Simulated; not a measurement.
Relaxed structures of C2H4SSi, singlet (PBE0-D4/def2-TZVP; forces vanish, vibrations not checked; lower isomers may exist, and structures with a doubtful reference or unclear bonds are left out; Å). Basis: def2-TZVPP; cores frozen in the correlated methods.

(1) Rank them by CCSD(T) energy, lowest first, and give each one's height above the lowest. Links in brackets join atoms within 1.22 times the sum of their covalent radii (1.1 for two metals). (To be estimated.)
A.
C₂H₄SSi (C=C[SiH]=S)
```
8
angstrom
Si 0.1503 -1.3909 0.5727
C 0.5652 0.2642 -0.1130
C -0.3956 1.1215 -0.4604
S -1.6446 -2.0779 0.8677
H -0.1741 2.1040 -0.8671
H -1.4440 0.8603 -0.3458
H 1.6089 0.5467 -0.2363
H 1.3931 -2.1466 0.8765
```
B.
C₂H₄SSi (C#C[SiH2]S)
```
8
angstrom
Si -0.3228 0.8131 -0.3646
C -0.3301 -0.9572 0.0630
C -0.3247 -2.1259 0.3615
S 1.6569 1.5986 -0.4628
H -0.8795 1.0053 -1.7227
H -1.1407 1.5294 0.6422
H 1.9245 1.3623 0.8329
H -0.3214 -3.1600 0.6208
```
C.
C₂H₄SSi ([SiH2]=CC=S)
```
8
angstrom
Si -0.5499 1.2036 -0.4917
C 0.6087 0.0145 -0.0136
C 0.3166 -1.2710 0.5219
S -1.1593 -1.9219 0.7946
H -0.0515 2.4865 -1.0297
H -2.0157 1.0851 -0.4206
H 1.6579 0.2775 -0.1323
H 1.1931 -1.8743 0.7714
```

T1 diagnostic: at most 0.024. The restricted Hartree–Fock reference is unstable towards an unrestricted one at one or more of these structures.

Results:

(1) The calculation gives: A (0.00 kcal/mol), B (13.51 kcal/mol), C (42.55 kcal/mol). Heights count from the lowest.

For scale, one of the runs: CCSD(T)/def2-TZVPP, 202 basis functions, launched by `dft run in.yaml --threads 2 --pin off --events-out ev --progress --plain --max-ram 4352MiB`. Hardware: 2 CPU threads of an Intel Xeon Platinum 8223CL, shared host. Wall time 46 s; peak host memory 2.4 GiB.
